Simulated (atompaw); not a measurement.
**Pseudopotential generation for Ba: PAW (atompaw), PBE, scalar-relativistic.**

atompaw 4.2.0.5 input, output lines left out:

```
Ba 56
GGA-PBE scalarrelativistic loggrid 2001 logderivrange -5 5 251
6 6 5 0 0 0
6 0 1
6 1 0
5 2 0
0 0 0
c
c
c
c
v
v
c
c
c
v
v
c
c
v
2
3.00 2.35 2.60 2.10
n
n
y
0.85
n
custom rrkj vanderbiltortho sinc
3 0.5 troulliermartins
2.55
2.45
2.60
3.00
3.00
3.00
```

All-electron outer shells of the reference configuration (PBE, scalar-relativistic, ld1.x):

```
shell  level (eV)  outermost node (bohr)  outermost maximum (bohr)
   4d      -95.40                   0.32                      0.70
   5s      -39.34                   0.80                      1.47
   5p      -24.36                   0.86                      1.67
   6s       -7.58                   1.95                      3.86
   5d       -7.07                   1.00                      2.40
   6p       -4.99                   2.32                      4.83
```

(1) Is a potential produced?

Results:

(1) No. atompaw 4.2.0.5 stopped with "atompaw: The overlap operator has at least one negative eigenvalue!": the overlap operator built from these waves and projectors is not positive definite.

The atompaw run behind this lasted 1.9 s of wall time on one thread (processor not recorded).
